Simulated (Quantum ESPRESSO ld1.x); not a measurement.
Input file for ld1.x (Quantum ESPRESSO 7.5):

```
 &input
    atom='Th',
    iswitch=1,
    rel=1,
    lsd=1,
    dft='SLA-NOC',
    config='1s1 2s0 2p0',
    verbosity='high',
    prefix='ld1',
    max_out_wfc=37,
    file_charge='ld1.rho',
 /
```

Command: `OMP_NUM_THREADS=1 ld1.x < ld1.in > ld1.out`

It prints (banner and zero overlaps left out):

```
     Program LD1 v.7.5 starts

     --------------------------- All-electron run ----------------------------

     scalar relativistic calculation

     atomic number is 90.00
     dft =SLA-NOC   lsd =1 sic =0 latt =0  beta=0.20 tr2=1.0E-14
     Exchange-correlation= SLA-NOC
                           (   1   0   0   0   0   0   0)
     mesh =2139 r(mesh) =  99.90206 a.u. xmin = -8.00 dx = 0.00800
     1 Ry =  13.60569312 eV, c = 137.03599908

     n l     nl                  e(Ry)          e(Ha)          e(eV)
     1 0     1S 1( 1.00)   -9177.593613037   -4588.796806518-124867.5223065
     2 0     2S 1( 0.00)   -2350.622723190   -1175.311361595 -31981.8514197
     2 1     2P 1( 0.00)   -2121.361703030   -1060.680851515 -28862.5963343
     1 0     1S 2( 0.00)   -9098.129944939   -4549.064972469-123786.3640240
     2 0     2S 2( 0.00)   -2336.356461318   -1168.178230659 -31787.7490386
     2 1     2P 2( 0.00)   -2108.252328308   -1054.126164154 -28684.2342048

     final scf error:  6.6E-15 reached in  10 iterations

     Etot =   -9226.449301 Ry,   -4613.224651 Ha, -125532.237808 eV
     Total magnetization:    1.00 Bohr mag.

     Ekin =   12233.814309 Ry,    6116.907154 Ha,  166449.523212 eV
     Encl =  -21469.323612 Ry,  -10734.661806 Ha, -292105.028618 eV
     Eh   =      68.753531 Ry,      34.376766 Ha,     935.439448 eV
     Exc  =     -59.693530 Ry,     -29.846765 Ha,    -812.171849 eV
```

Run on one thread of a shared host, so times are rough (Intel(R) Xeon(R) Processor @ 2.60GHz): 0.27 s of CPU time, 1.2 s wall, 10 iterations on 2139 mesh points.
